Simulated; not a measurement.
`C1[SiH2]C[AsH]1`. Charge 0, multiplicity 1. Correlated methods include outer-core shells of As, which these sets cover unevenly. Scalar relativity is left out up to krypton.

```xyz
11

C     0.7840   -0.8504    0.7628
Si    0.4656    0.9083    0.1979
C    -1.2497    0.4454   -0.3993
As   -0.6700   -1.4784   -0.4761
H     1.7579   -1.3061    0.5952
H     0.4606   -1.0607    1.7841
H     1.3381    1.2369   -0.9625
H     0.5886    2.0050    1.2056
H    -1.6247    0.8492   -1.3377
H    -2.0282    0.5250    0.3619
H     0.1779   -1.2741   -1.7321
```

Task: Give the diagnostics of a CCSD(T)/def2-TZVPP run (frozen core, the Gaussian-basis code of the program). (Best estimate.)

Result: The calculation gave: T1 = 0.0111, largest single amplitude 0.014, largest double 0.028, (T) share of the correlation energy 4.0 %, 9 CCSD cycles. The RHF solution is stable towards an unrestricted one. T1 lies under the customary mark of 0.02 for closed shells.
